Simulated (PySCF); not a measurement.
Simulated absorption spectrum

Species: C₅H₉NO₂.
Atom-mapped SMILES: `[O:1]=[N+:2]([O-:3])[CH:4]1[CH2:5][CH2:6][CH2:7][CH2:8]1` (hydrogens: H9 on C4; H10, H11 on C5; H12, H13 on C6; H14, H15 on C7; H16, H17 on C8)

Structure used (PBE0-D3(BJ)/def2-SVP), in Å, numbered top down from 1:
```
atom  x, y, z in Å
O1     1.679    0.979   -1.360
N2     1.989    0.313   -0.397
O3     3.106   -0.066   -0.140
C4     0.889   -0.133    0.532
C5     0.080   -1.234   -0.171
C6    -1.083   -0.494   -0.824
C7    -1.455    0.542    0.234
C8    -0.107    1.005    0.811
H9     1.430   -0.496    1.413
H10   -0.295   -1.918    0.607
H11    0.694   -1.834   -0.859
H12   -0.736    0.006   -1.741
H13   -1.914   -1.162   -1.094
H14   -2.047    1.377   -0.167
H15   -2.061    0.066    1.022
H16   -0.159    1.223    1.887
H17    0.241    1.916    0.306
```

Method: TDDFT wB97X-D/def2-SVPD, vertical, gas phase, core orbitals frozen in the response (PySCF 2.14.0, density-fitted response routines).

Computed states:

```csv
state,E (eV),f
S1,4.35,0.0001
S2,4.67,0.0001
S3,7.09,0.158
S4,7.59,0.0070
S5,7.74,0.019
S6,7.83,0.061
```

Broadening: Gaussians 0.4 eV wide at half height, area fixed by f = 4.319×10⁻⁹ ∫ε dν̃. The width is an assumption, not a result. The curve ends short of the highest state used, and states not computed would add to its high-energy end.

Q: What does the envelope look like, and where are its maxima?

A: 
E (eV), ε (L mol⁻¹ cm⁻¹) and a bar:
```
     3.75          0 
     3.81          0 
     3.88          0 
     3.94          0 
     4.00          0 
     4.07          1 
     4.13          2 
     4.19          3 
     4.26          4 
     4.32          5 
     4.38          6 
     4.45          8 
     4.51          9 
     4.57         10 
     4.64         10 
     4.70         10 
     4.76          8 
     4.83          6 
     4.89          4 
     4.95          2 
     5.02          1 
     5.08          0 
     5.14          0 
     5.21          0 
     5.27          0 
     5.33          0 
     5.40          0 
     5.46          0 
     5.52          0 
     5.59          0 
     5.65          0 
     5.71          0 
     5.78          0 
     5.84          0 
     5.90          0 
     5.97          0 
     6.03          0 
     6.09          0 
     6.16          0 
     6.22          0 
     6.28          0 
     6.35          1 
     6.41          4 
     6.47         14 
     6.54         57 
     6.60        167 
     6.66        435 #
     6.73       1134 ###
     6.79       2250 ######
     6.85       3941 ###########
     6.92       6475 ##################
     6.98       8656 #########################
     7.04      10217 #############################
     7.11      10593 ##############################
     7.17       9559 ###########################
     7.23       7648 ######################
```

Maxima: 267 nm (4.64 eV), ε about 10, made up of S2 (91%); 175 nm (7.09 eV), ε about 11000, made up of S3 (100%) (ε in L mol⁻¹ cm⁻¹; maxima over ε = 5, shares over 10%).

Q: On this curve, what absorbance would a 10⁻³ mol/L sample give at 248 nm over a 1 cm path?

A: 248 nm is 4.999 eV, where ε is about 1.4 L mol⁻¹ cm⁻¹, so A = ε c l ≈ 0.0014 (Beer–Lambert, with the gas-phase spectrum and the assumed width).

Q: Coming from long wavelengths, where does ε first pass 100 L mol⁻¹ cm⁻¹?

A: At about 189 nm (6.57 eV), 2.22 eV above S1.

Q: What would ε be at 7.09 eV, the highest of these maxima, with half the width (0.2 eV)?

A: About 21300 L mol⁻¹ cm⁻¹ against 10700, a factor of about 2.00; a lone state at its own centre would give exactly 2.

One conformer stands for the species.

Timing: the TDDFT wB97X-D/def2-SVPD run behind this (17 atoms in its input) needed 48 s on one thread of AMD EPYC 7B13, with a peak memory of 1.1 GiB. The host was shared with other jobs.
